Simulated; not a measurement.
CH3ClMoOS2, SMILES `C[O][Mo](=[S])(=[S])[Cl]`. Total charge 0; spin multiplicity 1. Mo: def2 effective core potential.

Z-matrix (Å, degrees):
```
C
O 1 1.406
H 1 1.093 2 108.9
H 1 1.092 2 108.4 3 -118.8
H 1 1.093 2 110.6 3 120.8
Mo 2 1.822 1 140.4 3 -111.7
S 6 2.094 2 108.1 1 3.4
S 6 2.098 2 109.4 1 121.6
Cl 6 2.247 2 111.1 1 -116.9
```

What are the harmonic wavenumbers in cm⁻¹ at PBE0-D4/def2-TZVP (finite differences of forces, unscaled)? (Best estimate.)

Computed: 37, 88, 106, 144, 148, 194, 225, 262, 426, 574, 592, 620, 1139, 1164, 1172, 1464, 1477, 1482, 3036, 3123, 3128.

Is this a minimum?

Yes, all 21 modes are real.

Give the ideal-gas thermochemistry at 298.15 K and 1 bar (rigid rotor, harmonic oscillator; point group C1, symmetry number 1).

Zero-point energy 123.2 kJ/mol; H(298) − E = 149.0 kJ/mol; entropy 410.1 J/(mol·K), of which translation 176.5, rotation 124.4, vibration 109.3; G(298) − E = 26.7 kJ/mol. Modes under 100 cm⁻¹ are hindered rotations or soft bends, so the harmonic entropy is rough.

Rotational constants (cm⁻¹)?

0.04429, 0.03738, 0.03425.

Wall-clock times of runs on this molecule (9 atoms): PBE0-D4/def2-TZVP relaxation, 91 s; PBE0-D4/def2-TZVP vibrational analysis, 1.8 min. They ran on 4 threads of AMD EPYC 9R45. The hosts were shared, so the times are rough. The program was a development build.
